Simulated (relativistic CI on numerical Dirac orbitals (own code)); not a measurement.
## Th XXXIII: computed level list

Calculated at this level of theory: Dirac-Coulomb-Breit CI, orbitals from a KLI potential per configuration, model QED (radiative potential, 1s self-energy scaled to tabulated hydrogen-like ionisation energies), unscaled Slater integrals (own radial code, finite nucleus).

CI space (outside the closed core [Ar] 3d10): 4s²4p⁶4d¹⁰4f¹², 4s²4p⁶4d¹⁰4f¹¹5s, 4s²4p⁶4d⁹4f¹³, 4s²4p⁶4d¹⁰4f¹⁰5s², 4s²4p⁶4d¹⁰4f¹¹5p, 4s²4p⁶4d⁸4f¹⁴, 4s²4p⁶4d¹⁰4f¹⁰5s5p, 4s²4p⁵4d¹⁰4f¹³, 4s²4p⁶4d⁹4f¹²5s, 4s²4p⁶4d¹⁰4f¹¹5f, 4s4p⁶4d¹⁰4f¹³, 4s²4p⁶4d¹⁰4f¹¹6s, 4s²4p⁴4d¹⁰4f¹⁴, 4s²4p⁶4d¹⁰4f¹¹6p, 4s²4p⁵4d⁹4f¹⁴, 4p⁶4d¹⁰4f¹⁴. Levels of other configurations are missing.

The lowest level is 4s²4p⁶4d¹⁰4f¹² ³H6, with 96 % of that term; Hund's rules for 4s²4p⁶4d¹⁰4f¹² give ³H with J = 6, in agreement.

```tsv
No.	Configuration	Term	J	E (cm⁻¹)	%	Next component (%)	Landé g
1	4s²4p⁶4d¹⁰4f¹²	³H	6	0	96	4 ¹I	1.156
2	4s²4p⁶4d¹⁰4f¹²	³F	4	12176	60	36 ¹G	1.137
3	4s²4p⁶4d¹⁰4f¹²	¹D	2	53413	52	29 ³F	0.995
4	4s²4p⁶4d¹⁰4f¹²	³H	5	76388	100		1.028
5	4s²4p⁶4d¹⁰4f¹²	³F	4	90142	36	34 ¹G	1.023
6	4s²4p⁶4d¹⁰4f¹²	³F	3	94138	100		1.079
7	4s²4p⁶4d¹⁰4f¹²	³P	0	119534	71	29 ¹S	
8	4s²4p⁶4d¹⁰4f¹²	³P	2	132372	57	43 ³F	1.136
9	4s²4p⁶4d¹⁰4f¹²	¹I	6	147275	96	4 ³H	1.002
10	4s²4p⁶4d¹⁰4f¹²	³P	1	159472	100		1.496
11	4s²4p⁶4d¹⁰4f¹²	³H	4	164117	65	30 ¹G	0.875
12	4s²4p⁶4d¹⁰4f¹²	¹D	2	205122	48	28 ³F	1.021
13	4s²4p⁶4d¹⁰4f¹²	¹S	0	299546	71	29 ³P	
14	4s²4p⁶4d¹⁰4f¹¹5s	⁵I°	8	1294707	87	13 ³K°	1.228
15	4s²4p⁶4d¹⁰4f¹¹5s	³I°	7	1311349	56	29 ⁵I°	1.127
16	4s²4p⁶4d¹⁰4f¹¹5s	³G°	5	1334937	42	40 ⁵F°	1.244
17	4s²4p⁶4d¹⁰4f¹¹5s	³G°	4	1343656	23	22 ³F°	1.035
18	4s²4p⁶4d¹⁰4f¹¹5s	³H°	6	1345219	51	33 ⁵G°	1.199
19	4s²4p⁶4d¹⁰4f¹¹5s	³H°	5	1354158	28	26 ¹H°	1.040
20	4s²4p⁶4d¹⁰4f¹¹5s	³P°	2	1359201	38	26 ⁵S°	1.470
21	4s²4p⁶4d¹⁰4f¹¹5s	³D°	1	1364510	39	21 ¹P°	0.906
22	4s²4p⁶4d¹⁰4f¹¹5s	⁵I°	7	1373559	66	30 ³I°	1.155
23	4s²4p⁶4d¹⁰4f¹¹5s	⁵I°	6	1379400	53	38 ³I°	1.048
24	4s²4p⁶4d¹⁰4f¹¹5s	³D°	3	1393647	54	26 ⁵F°	1.292
25	4s²4p⁶4d¹⁰4f¹¹5s	³D°	2	1398854	30	26 ¹D°	1.029
26	4s²4p⁶4d¹⁰4f¹¹5s	⁵F°	4	1405239	43	22 ³H°	1.057
27	4s²4p⁶4d¹⁰4f¹¹5s	⁵F°	5	1406851	34	18 ³H°	1.122
28	4s²4p⁶4d¹⁰4f¹¹5s	³F°	4	1411422	40	17 ⁵G°	1.153
29	4s²4p⁶4d¹⁰4f¹¹5s	⁵G°	6	1413851	45	27 ³I°	1.189
30	4s²4p⁶4d¹⁰4f¹¹5s	³F°	3	1418814	31	18 ¹F°	1.071
```

Energies count from the lowest computed level; ° marks odd parity.

The mean weight of the leading LS term, summed over parents, in these 30 levels is 57 %, and that of the leading jj configuration (from the same eigenvectors) 91 %, so jj coupling describes them better and the LS labels are nominal.

At this charge energies of transitions that change n are usually good to better than 1 %, and those within a shell (Δn = 0) to a few per cent. Terms inside the open d or f shell come out 10 to 20 % too wide with unscaled integrals.

LS names give the leading component of a level, which can be under half, so a name can repeat, a term be missing and a line seem to break the LS rules.

The calculation behind this took 3.4 s of wall time on one thread (processor not recorded).
